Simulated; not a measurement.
Program: an electronic-structure code. Geometries: PBE0-D4/def2-TZVP. ΔE: electronic, gas phase. CCSD(T)/CBS adds triple-zeta CCSD(T) − MP2 to the extrapolated MP2 energy (def2 sets, frozen cores). DFT in def2-TZVPP. B3LYP here is the variant with VWN-RPA as its local correlation; programs differ in this. HSE06 is defined as in plane-wave codes. For Br, Ga outer-core shells are correlated without core-valence functions, which leaves a few kJ/mol of doubt a bond. Scalar relativity is left out up to krypton. One conformer a species, not always the lowest.

Reaction (redistribution): `[NH2][GaH][Br]` + `CN(C)[Si]N(C)C` → `C[N](C)[GaH][Br]` + `CN(C)[Si]N`

```
             level  ΔE (kJ/mol)  difference from CCSD(T)/CBS
       LDA (SPW92)        -12.5                          0.5
            PBE-D4        -12.1                          0.9
         revPBE-D4         -9.2                          3.8
           BLYP-D4        -12.8                          0.2
         r2SCAN-D4        -11.9                          1.1
            B97M-V        -13.7                         -0.7
           PBE0-D4        -11.4                          1.6
          B3LYP-D4        -12.7                          0.3
        r2SCANh-D4        -11.6                          1.4
          HSE06-D4        -11.6                          1.4
          BHLYP-D4        -13.0                          0.0
      CAM-B3LYP-D4        -12.5                          0.5
           ωB97X-V        -11.2                          1.8
            B2PLYP        -14.5                         -1.5
          PBE-QIDH        -12.1                          0.9
               PBE        -14.5                         -1.5
            revPBE        -15.6                         -2.6
              BLYP        -17.4                         -4.4
            r2SCAN        -12.9                          0.1
              PBE0        -13.5                         -0.5
             B3LYP        -16.1                         -3.1
           r2SCAN0        -12.4                          0.6
             HSE06        -13.6                         -0.6
             BHLYP        -15.0                         -2.0
         CAM-B3LYP        -14.6                         -1.6
RPA@PBE/def2-TZVPP        -13.2                         -0.2
       HF/def2-SVP        -17.6                         -4.6
      MP2/def2-SVP        -13.2                         -0.2
     CCSD/def2-SVP        -14.6                         -1.6
  CCSD(T)/def2-SVP        -13.9                         -0.9
     HF/def2-TZVPP        -15.6                         -2.6
    MP2/def2-TZVPP        -12.1                          0.9
SCS-MP2/def2-TZVPP        -12.9                          0.1
   CCSD/def2-TZVPP        -13.7                         -0.7
CCSD(T)/def2-TZVPP        -12.8                          0.2
     HF/def2-QZVPP        -15.5                         -2.5
    MP2/def2-QZVPP        -12.2                          0.8
SCS-MP2/def2-QZVPP        -12.9                          0.1
      HF/CBS(def2)        -15.5                         -2.5
    CCSD/CBS(def2)        -14.0                         -1.0
       CCSD(T)/CBS        -13.0                            0
```

Largest T1 diagnostic among the species: 0.013.

Leaving LDA and LC-ωPBE aside and taking each functional with its dispersion term where it has one, the values spread over 5.4 kJ/mol, from B2PLYP to revPBE-D4. The D4 term adds +3.4 kJ/mol with B3LYP and +2.1 kJ/mol with PBE0; it sums over pairs of atoms, weighted by their polarisabilities, and B3LYP, whose exchange is more repulsive, gets the larger term.

CCSD(T)/CBS has its own doubt, a few kJ/mol and more with outer-core shells, so smaller differences from it don't rank the levels.

Wall-clock times of runs on species here (6 to 19 atoms): BLYP-D4/def2-TZVPP single point (4 runs), 2.3 to 18 s each on 2 to 4 threads, plus one NVIDIA H100 GPU for 2 of the runs; revPBE-D4/def2-TZVPP single point (4 runs), 2.2 to 20 s each on 2 to 4 threads, plus one NVIDIA H100 GPU for 2 of the runs; CAM-B3LYP-D4/def2-TZVPP single point (4 runs), 4.4 to 13 s each on 2 to 4 threads, plus one NVIDIA H100 GPU for 2 of the runs; r2SCANh-D4/def2-TZVPP single point (4 runs), 6 to 14 s each on 2 to 4 threads, plus one NVIDIA H100 GPU for 2 of the runs; MP2/def2-QZVPP single point (4 runs), 14 to 35 s each on 2 to 4 threads, plus one NVIDIA H100 GPU for 2 of the runs; PBE0-D4/def2-TZVP vibrational analysis (2 runs), 1.8 to 3.4 min each on 2 to 4 threads. They ran on AMD EPYC 7R13 or Arm Neoverse V1 (where recorded). Some hosts and some GPUs were shared, and the program was a development build.
